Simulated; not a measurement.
`[CH3][Al]([OH])[AlH2]` + H₂O → `[CH3][Al]([OH])[OH]` + `[AlH3]`  (formal hydrolysis of the Al–Al bond)

Isolated molecules relaxed with PBE0-D4/def2-TZVP; ΔE leaves out vibrations. CBS: MP2 limit from def2 TZ/QZ plus the TZ coupled-cluster correction, frozen cores. This one scheme is used for every species. Functionals use def2-TZVPP. One conformer a species, not always the lowest.

```csv
level,ΔE (kJ/mol),difference from CCSD(T)/CBS
LDA (SPW92),-124.2,13.4
r2SCAN-D4,-141.5,-3.9
PBE0-D4,-123.3,14.3
B2PLYP,-148.2,-10.6
PBE-QIDH,-135.8,1.8
r2SCAN,-141.7,-4.1
PBE0,-123.8,13.8
r2SCAN0,-141.5,-3.9
MP2/def2-QZVPP,-150.0,-12.4
MP2/CBS(def2),-149.3,-11.7
CCSD(T)/CBS,-137.6,0
```

Largest T1 diagnostic among the species: 0.012.

In def2-TZVPP, CCSD(T) changes the Hartree–Fock value by +15.5 kJ/mol (the triples alone add +2.2 kJ/mol) and MP2 changes it by +3.9 kJ/mol. From PBE to PBE0 (25 % exact exchange), in def2-TZVPP and without D4, ΔE moves by −4.7 kJ/mol.

CCSD(T)/CBS has its own doubt, a few kJ/mol and more with outer-core shells, so smaller differences from it don't rank the levels.

Wall times of runs on species here (3 to 10 atoms): PBE0-D4/def2-TZVPP single point (4 runs), 0.2 to 3.9 s each; PBE0-D4/def2-TZVP vibrational analysis (4 runs), 0.8 s to 2.6 min each. They ran on 2 to 4 threads of Arm Neoverse V1 (where recorded). Some hosts were shared, so the times are rough. The program was a development build.
